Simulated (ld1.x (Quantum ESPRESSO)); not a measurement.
Configuration tests for copper (Cu) (TM)

Cu, norm-conserving Troullier–Martins (Kleinman–Bylander form), made with ld1.x (Quantum ESPRESSO) 7.5 (BLYP, scalar-relativistic). Core [Ne], reference 3s2 3p6 3d10 4s1 4p0. Waves: 3s (bound): rc 0.80 bohr; 3p (bound): rc 0.85 bohr; 3d (bound): rc 0.95 bohr. Local part: all-electron potential smoothed inside 0.80 bohr (lloc = -1). Core correction: Bessel-smoothed model core inside 0.50 bohr.

Occupied shells without a wave of their own: 4s. They enter only through the test configuration that unscreens the potential, and ld1.x also counts them in the model core charge.

Energies are relative to the spin-unpolarised reference configuration 3s2 3p6 3d10 4s1 4p0; without spin polarisation the order of configurations can differ from experiment. The frozen-core shift is the all-electron ΔE with the core orbitals held at their reference shape minus the fully relaxed ΔE.

ld1.x takes every shell without a wave as core, so the model core holds the 4s electrons as well and exchange and correlation see them twice. This cancels in the reference configuration, but the file is broken for other ones, and its errors say nothing about a proper core correction.

```json
{"valence configuration": "3s2 3p6 3d10 4s0 4p0", "charge": "+1", "ΔE all-electron (eV)": "8.277", "error AE − PS (meV)": "-216", "frozen-core shift (meV)": "+1.6"}
{"valence configuration": "3s2 3p6 3d9 4s0 4p0", "charge": "+2", "ΔE all-electron (eV)": "29.657", "error AE − PS (meV)": "-427", "frozen-core shift (meV)": "-0.4"}
{"valence configuration": "3s2 3p6 3d8 4s0 4p0", "charge": "+3", "ΔE all-electron (eV)": "68.686", "error AE − PS (meV)": "-666", "frozen-core shift (meV)": "-3.6"}
{"valence configuration": "3s2 3p6 3d10 4s0.5 4p0", "charge": "+0.5", "ΔE all-electron (eV)": "3.204", "error AE − PS (meV)": "-77", "frozen-core shift (meV)": "+0.7"}
{"valence configuration": "3s2 3p6 3d10 4s0 4p1", "charge": "0", "ΔE all-electron (eV)": "4.190", "error AE − PS (meV)": "-124", "frozen-core shift (meV)": "+0.9"}
{"valence configuration": "3s2 3p6 3d7 4s0 4p0", "charge": "+4", "ΔE all-electron (eV)": "128.367", "error AE − PS (meV)": "-902", "frozen-core shift (meV)": "-7.5"}
{"valence configuration": "3s2 3p6 3d9 4s2 4p0", "charge": "0", "ΔE all-electron (eV)": "1.901", "error AE − PS (meV)": "+123", "frozen-core shift (meV)": "-3.3"}
```

Levels in the configuration 3s2 3p6 3d9 4s2 4p0:

```json
{"level": "3s", "all-electron (eV)": "-119.715", "pseudo (eV)": "-119.627"}
{"level": "3p", "all-electron (eV)": "-77.114", "pseudo (eV)": "-77.030"}
{"level": "3d", "all-electron (eV)": "-9.427", "pseudo (eV)": "-9.325"}
{"level": "4s", "all-electron (eV)": "-5.783", "pseudo (eV)": "-5.839"}
```

A variational frozen-core shift is positive and of second order in the change. This column holds negative values, so the frozen-core run of ld1.x carries numerical noise or an error of first order here, and the column gives no more than the rough size of the effect.

Time and hardware: the run behind this needed 2.5 s of wall time on one thread (processor not recorded).
